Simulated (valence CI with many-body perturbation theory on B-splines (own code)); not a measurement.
Results of a calculation; reference values are marked as such.
# Sensitivity of CI+MBPT for As XXIX

Method: configuration interaction combined with many-body perturbation theory (CI+MBPT): three valence electrons over a frozen Dirac-Fock core [He], radial functions for each j: 6 s, 6 p, 5 d, 3 f, 1 g, with the one-electron correlation potential Σ1, the two-electron term Σ2, the three-electron term Σ3, Breit, model QED; selected CI, second order for the rest, scaled by the run's own slope (own B-spline code, finite nucleus).

The last digits are not significant, and no measured levels were compared; by estimate large intervals hold to a few tenths of a per cent, small ones and those within an open d or f shell to about a per cent.

The reference run has the lowest level 2s2.2p 2P°_1/2 and an ionisation energy of 3088.94 eV. Its largest variational space holds 4328 state functions.

Names give the largest LS component (configuration and term), which can be under half, so a name can repeat, a term be missing and a line seem to break the LS rules; names also repeat where a configuration has a term twice.

Changed runs:
A. logarithmic knot step 0.27 → 0.4; natural orbitals for correlation on → off
B. orbitals per symmetry with explicit Σ2 and valence Breit (the others get mean screening factors) 5 → 7; box radius (bohr) 2.0127 → 2.37
C. scale of Σ1 1 → 0; scale of Σ2 1 → 0; three-electron term on → off; natural orbitals for correlation on → off
D. start configuration 2s2 2p1 → 2s3 (bad on purpose)

Excitation energies of the reference run in cm⁻¹, and shifts in cm⁻¹:

| Level | Reference | A | B | C |
| --- | --- | --- | --- | --- |
| 2s2.2p 2P°_3/2 | 336863 | -93 | -0.4 | -323 |
| 2s.2p2 4P_1/2 | 603250 | -1772 | -0.6 | -89 |
| 2s.2p2 4P_3/2 | 801296 | -2578 | +2.3 | -1163 |
| 2s.2p2 4P_5/2 | 915488 | -1664 | +4.9 | -145 |
| 2s.2p2 2D_3/2 | 1175810 | +2767 | -1.7 | +5255 |
| 2s.2p2 2P_1/2 | 1266310 | +3699 | -7.6 | +7508 |
| 2s.2p2 2D_5/2 | 1310070 | +1363 | -0.9 | +3212 |
| 2s.2p2 2S_1/2 | 1626640 | +3871 | -25 | +6217 |
| 2s.2p2 2P_3/2 | 1638340 | +3937 | -5.1 | +7935 |
| 2p3 4S°_3/2 | 1911020 | +1081 | -5.3 | +6962 |
| 2p3 2D°_3/2 | 2169300 | +2264 | -7.5 | +7738 |
| 2p3 2D°_5/2 | 2249760 | +3505 | +2.6 | +8760 |
| Ionisation energy (eV) | 3088.94 | -0.45 | +0.00087 | -0.70 |

Run D: It gave no result: a shell was given more electrons than it holds. The program said: "a valence shell holds more than 4l+2 electrons".

Timing: 4 of the runs behind this took 5.4 to 6.2 s of wall time each, on one thread of Arm Neoverse V2. The hosts were shared with other jobs, which can slow a run.
